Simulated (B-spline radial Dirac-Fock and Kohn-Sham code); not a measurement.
# Diagram lines of Md⁴²⁺

System: mendelevium as Md⁴²⁺, [Kr] 4d10 4f13.

Method: Dirac-Fock (average of configuration) total-energy differences with a finite nucleus, the Breit interaction including its frequency dependence, and self-energy and vacuum-polarisation corrections. Computed with an atomic code on a B-spline grid. A line energy is the difference of two single-hole energies; the list is a selection of electric-dipole transitions between resolved j subshells. Correlation energy is missing from these numbers.

```csv
line,energy (keV),wavelength (Å)
Kβ2',144.265,0.085942
Kβ2'',143.848,0.086191
Kβ1,140.039,0.088535
Kβ3,138.583,0.089466
Kα1,124.197,0.099829
Kα2,118.107,0.10498
Lγ3,27.110,0.45733
Lγ2,26.694,0.46447
Lγ1,26.472,0.46837
Lγ5,25.539,0.48547
Lβ3,22.885,0.54177
Lβ1,22.592,0.54879
```
